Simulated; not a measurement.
Species: the thorium ion Th88+. Configuration: [He] (the NIST ground configuration).

Calculated with a radial shooting solver on a logarithmic mesh with Libxc functionals: Dirac Kohn-Sham, PBE, spin-unpolarised, spherical densities, point nucleus.

Energy parts (eV):
| part | energy |
|---|---|
| total | -249452.00 |
| kinetic | 330581.21 |
| electron-nucleus | -581887.17 |
| Hartree | 3725.01 |
| exchange-correlation | -1871.04 |

Orbitals (lengths in bohr, moments of r in powers of bohr):
orbital  occ.  eigenvalue (eV)      <r^4>  <1/r>
1s1/2       2        -123114.1  2.136e-07  118.8

The highest occupied level is 1s1/2 at -123114 eV. The density falls to 0.001 e/bohr^3 at r = 0.11 bohr. For comparison, the ionisation energy in NIST's Atomic Spectra Database is 123091 eV (theoretical). In exact Kohn-Sham theory the highest level is minus the ionisation energy, but local and semilocal functionals leave it too shallow, through self-interaction and a potential that decays too fast; potentials with the right tail come closer.

The run behind this took 0.02 s of wall time on one thread (processor not recorded).
